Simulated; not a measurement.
`F[SiH](F)[SiH](Cl)Cl` → `F[Si]F` + `Cl[SiH2]Cl` at 298.15 K and 1 bar (silylene formation by 1,1-elimination).

Computed with an electronic-structure code on PBE0-D4/def2-TZVP structures; ΔE is electronic, products minus reactants. CCSD(T)/CBS is the MP2 limit (def2-TZVPP, def2-QZVPP) plus CCSD(T) − MP2 in def2-TZVPP, frozen cores. This one scheme is used for every species. Each species was taken in one conformer, which may not be the lowest.

```json
{"species": "`F[SiH](F)[SiH](Cl)Cl`", "CCSD(T)/CBS energy (Eh)": "-1698.73569", "H − E (kJ/mol)": "97.3", "S (J/(mol·K))": "399.9"}
{"species": "`F[Si]F`", "CCSD(T)/CBS energy (Eh)": "-488.75686", "H − E (kJ/mol)": "23.6", "S (J/(mol·K))": "256.9"}
{"species": "`Cl[SiH2]Cl`", "CCSD(T)/CBS energy (Eh)": "-1209.93203", "H − E (kJ/mol)": "67.1", "S (J/(mol·K))": "287.0"}
```

H − E and S are ideal-gas, rigid-rotor, harmonic terms from PBE0-D4/def2-TZVP, for one conformer and one mirror image of each species. 1 Eh = 2625.50 kJ/mol, R = 8.31446 J/(mol·K).

Task: By hand: ΔE, ΔH, ΔS and ΔG.

Result: ΔE = (-488.75686) + (-1209.93203) − (-1698.73569) = 0.04680 Eh = 122.9 kJ/mol. Δ(H − E) = 23.6 + 67.1 − 97.3 = -6.6, so ΔH = 116.3 kJ/mol. ΔS = 256.9 + 287.0 − 399.9 = 144.0 J/(mol·K). ΔG = 116.3 − 298.15 × (144.0)/1000 = 73.4 kJ/mol.

Task: By hand: the equilibrium constant, and the temperature at which ΔG would vanish if ΔH and ΔS stayed fixed.

Result: log₁₀ K = −ΔG/(RT ln 10) = -12.9. ΔG = 0 at ΔH/ΔS = 808 K.

The number of gas molecules changes by +1, which sets the sign of ΔS. A doubt of 5 kJ/mol in ΔE shifts log₁₀ K by 0.9 here. Other conformers and mirror images would add mixing entropy, several J/(mol·K) or more a flexible species. Modes under 60 cm⁻¹, often nearly free rotors, make the harmonic entropy too high. These are equilibria of isolated gas molecules and say nothing of rates. Largest T1 diagnostic: 0.015 (customary marks: 0.02 for closed shells, 0.045 for open ones).

Wall times of runs on species here (3 to 8 atoms): PBE0-D4/def2-TZVPP single point (3 runs), 0.65 to 2.9 s each on 2 to 4 threads; CCSD(T)/def2-TZVPP single point (3 runs), 1.9 s to 1.9 min each on 2 to 4 threads; CCSD(T)/def2-QZVPP single point, 9 s on 2 threads; PBE0-D4/def2-TZVP relaxation (3 runs), 4.4 to 20 s each on 2 to 4 threads; MP2/def2-QZVPP single point (2 runs), 7.5 to 15 s each on 2 to 4 threads; PBE0-D4/def2-TZVP vibrational analysis (3 runs), 4.3 s to 1.7 min each on 2 to 4 threads. The processor was Intel Xeon Platinum 8488C (where recorded). Some hosts were shared, and the program was a development build.
